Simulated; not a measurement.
Results of a calculation; reference values are marked as such.
Species: Fr22+. Configuration: [Kr] 4d10 4f14 5s2 5p3 (the NIST ground configuration).

Code: a radial shooting solver on a logarithmic mesh with Libxc functionals. Model: Dirac Kohn-Sham, PBE, spin-unpolarised, spherical densities, point nucleus; open shells are shared between the two j in proportion to 2j + 1.

Energy parts (eV):
| part | energy |
|---|---|
| total | -656951.51 |
| kinetic | 784756.52 |
| electron-nucleus | -1643991.89 |
| Hartree | 213520.42 |
| exchange-correlation | -11236.56 |

Orbitals (lengths in bohr, moments of r in powers of bohr; <r^-3> diverges for s and p1/2; r(max) is where P^2 peaks):
\begin{tabular}{lrrrrr}
orbital & occ. & eigenvalue (eV) & r(max) & <r^-3> & <r^4> \\ \hline
1s1/2 & 2 & -101753.0 & 0.008939 & - & 2.618e-07 \\
2s1/2 & 2 & -19031.43 & 0.05272 & - & 0.00003651 \\
2p1/2 & 2 & -18334.80 & 0.03815 & - & 0.00002123 \\
2p3/2 & 4 & -15423.17 & 0.04645 & 28890 & 0.00003689 \\
3s1/2 & 2 & -5083.973 & 0.1484 & - & 0.001303 \\
3p1/2 & 2 & -4769.114 & 0.1379 & - & 0.001117 \\
3p3/2 & 4 & -4107.135 & 0.1545 & 7008 & 0.001672 \\
3d3/2 & 4 & -3600.925 & 0.1193 & 1240 & 0.001074 \\
3d5/2 & 6 & -3462.815 & 0.1238 & 984.1 & 0.001209 \\
4s1/2 & 2 & -1612.896 & 0.3313 & - & 0.02689 \\
4p1/2 & 2 & -1473.386 & 0.3278 & - & 0.02771 \\
4p3/2 & 4 & -1303.928 & 0.3604 & 1812 & 0.03991 \\
4d3/2 & 4 & -1079.172 & 0.3490 & 298.0 & 0.04266 \\
4d5/2 & 6 & -1047.295 & 0.3585 & 231.0 & 0.04720 \\
4f5/2 & 6 & -752.9798 & 0.3085 & 55.49 & 0.05154 \\
4f7/2 & 8 & -744.9341 & 0.3127 & 52.37 & 0.05398 \\
5s1/2 & 2 & -688.9019 & 0.6795 & - & 0.4034 \\
5p1/2 & 1 & -633.0460 & 0.6974 & - & 0.4617 \\
5p3/2 & 2 & -586.2400 & 0.7552 & 514.3 & 0.6145 \\
\end{tabular}

The highest occupied level is 5p3/2 at -586.24 eV. Summed over all electrons, <r^2> = 8.901 bohr^2, which gives a Langevin (diamagnetic) susceptibility term of -7.05 x 10^-6 cm^3/mol. For comparison, the ionisation energy in NIST's Atomic Spectra Database is 620 eV (theoretical). In exact Kohn-Sham theory the highest level is minus the ionisation energy, but local and semilocal functionals leave it too shallow, through self-interaction and a potential that decays too fast; potentials with the right tail come closer. The density falls to 0.001 e/bohr^3 at r = 1.64 bohr.

Beside tabulated values, note that spin-unpolarised runs miss the spin-polarisation part of the exchange energy of open shells.

Cost: the calculation behind this needed 0.14 s on one thread (processor not recorded).
